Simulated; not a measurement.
The numbers below are computed, except where a source is named.
All-electron atom: C4+ in 2s2 (not the ground configuration).

Code: a radial shooting solver on a logarithmic mesh with Libxc functionals. Model: Dirac Kohn-Sham, RPBE, spin-unpolarised, spherical densities, finite nucleus; Fermi nuclear charge, rms radius 2.4702 fm.

Energy parts (hartree):
part                     energy
total                  -8.26263
kinetic                 8.23516
electron-nucleus      -17.23087
Hartree                 1.74721
exchange-correlation   -1.01413

Orbitals (lengths in bohr, moments of r in powers of bohr; <r^-3> diverges for s and p1/2; r(max) is where P^2 peaks):
| orbital | occ. | eigenvalue (hartree) | <r^-3> | <r^4> | r(max) | small-component weight |
|---|---|---|---|---|---|---|
| 1s1/2 | 0 | -16.76954 | - | 0.01655 | 0.1631 | 4.98e-04 |
| 2s1/2 | 2 | -3.39285 | - | 2.610 | 0.8882 | 1.10e-04 |
| 2p1/2 | 0 | -3.23988 | - | 1.732 | 0.7091 | 1.06e-04 |
| 2p3/2 | 0 | -3.23804 | 7.758 | 1.736 | 0.7096 | 1.06e-04 |
| 3d3/2 | 0 | -1.13500 | 0.3497 | 40.19 | 1.780 | 3.90e-05 |
| 3d5/2 | 0 | -1.13488 | 0.3493 | 40.21 | 1.780 | 3.90e-05 |

The highest occupied level is 2s1/2 at -92.324 eV. The configuration is held as typed, so some empty levels lie below it. The electron density at the nucleus is 16.11 e/bohr^3. The density falls to 0.001 e/bohr^3 at r = 2.28 bohr.

Run time: the run behind this took 0.04 s on one thread (processor not recorded).
